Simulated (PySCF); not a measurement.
Order these species by their calculated properties.

All species are isolated and taken at one optimised geometry, non-relativistic unless stated; the electronic structure was computed with PySCF and density fitting.

Dipoles, sizes and rotational constants follow the conformer. The torsions of the flexible species, by atom-mapped SMILES:
- `[CH3:1][C:2]([CH3:3])([F:4])[S:5]([CH3:6])(=[O:7])=[O:8]`: C1–C2–S5–C6 161°
- `[O:1]=[CH:2]/[C:3](=[CH:4]\[C:5]([F:6])([F:7])[F:8])[SiH2:9][SiH3:10]`: O1–C2–C3–C4 138°, C3–C4–C5–F6 -52°, C2–C3–Si9–Si10 50°
- `[CH3:1][P@@:2](=[O:3])([O-:4])[c:5]1[cH:6][cH:7][c:8]([Cl:9])[cH:10][cH:11]1`: C1–P2–C5–C6 90°

Question: Rank by dipole moment, highest first (B3LYP/def2-SVPD at GFN2-xTB geometries).
A. `P#P` (P2)
B. `c1cc[pH]c1` (C4H5P)
C. `C/C=C/C#P` (C4H5P)
D. `CC(C)(F)S(C)(=O)=O` (C4H9FO2S)

Answer: D (3.67 D), C (2.17 D), B (0.82 D), A (0.00 D).

Q: By how much do the two ends of that ranking differ?

A: By 3.67 D, between `CC(C)(F)S(C)(=O)=O` and `P#P` (P2).

Question: Rank by electronic spatial extent ⟨r²⟩ about the centre of nuclear charge, highest first (B3LYP/def2-SVPD at GFN2-xTB geometries).
A. `P#P` (P2)
B. `CC(C)(F)S(C)(=O)=O` (C4H9FO2S)
C. `C1=CPC=C1` (C4H5P)
D. `C/C=C/C#P` (C4H5P)

Answer: B (1015 bohr²), D (799 bohr²), C (425 bohr²), A (156 bohr²).

Question: Rank by HOMO–LUMO gap, highest first (B3LYP/def2-SVPD at GFN2-xTB geometries).
A. `c1cc[pH]c1` (C4H5P)
B. `CC(C)(F)S(C)(=O)=O` (C4H9FO2S)
C. `P#P` (P2)
D. `C/C=C/C#P` (C4H5P)

Answer: B (8.14 eV), A (5.21 eV), C (4.97 eV), D (4.52 eV).

Question: Rank by lowest singlet excitation, lowest first (TDDFT B3LYP/def2-SVPD at GFN2-xTB geometries).
A. `C/C=C/C#P` (C4H5P)
B. `CC(C)(F)S(C)(=O)=O` (C4H9FO2S)
C. `c1cc[pH]c1` (C4H5P)
D. `P#P` (P2)

Answer: D (3.42 eV), A (3.86 eV), C (4.72 eV), B (7.34 eV).

Question: Rank by static isotropic polarisability, highest first (B3LYP/def2-SVPD at GFN2-xTB geometries).
A. `P#P` (P2)
B. `c1cc[pH]c1` (C4H5P)
C. `CC(C)(F)S(C)(=O)=O` (C4H9FO2S)
D. `C/C=C/C#P` (C4H5P)

Answer: D (82.5 au), C (77.1 au), B (68.2 au), A (46.6 au).

Q: By how much do the two ends of that ranking differ?

A: By 35.9 au, between `C/C=C/C#P` and `P#P` (P2).

Question: Rank by smallest rotational constant, highest first (GFN2-xTB).
A. `O=C/C(=C\C(F)(F)F)[SiH2][SiH3]`
B. `C[P@@](=O)([O-])c1ccc(Cl)cc1`
C. `[SiH3]C#Cc1ccc[n-]1`
D. `c1cc[pH]c1`

Answer: D (3.093 GHz), C (0.617 GHz), A (0.458 GHz), B (0.369 GHz).

Cost: 7 timed runs behind this (inputs of 2 to 18 atoms) took 0.9 s to 2.6 min of wall time each (median 23 s), on one thread of various Arm Neoverse and Intel Xeon processors (where recorded). Some hosts were shared with other jobs, which can slow a run.
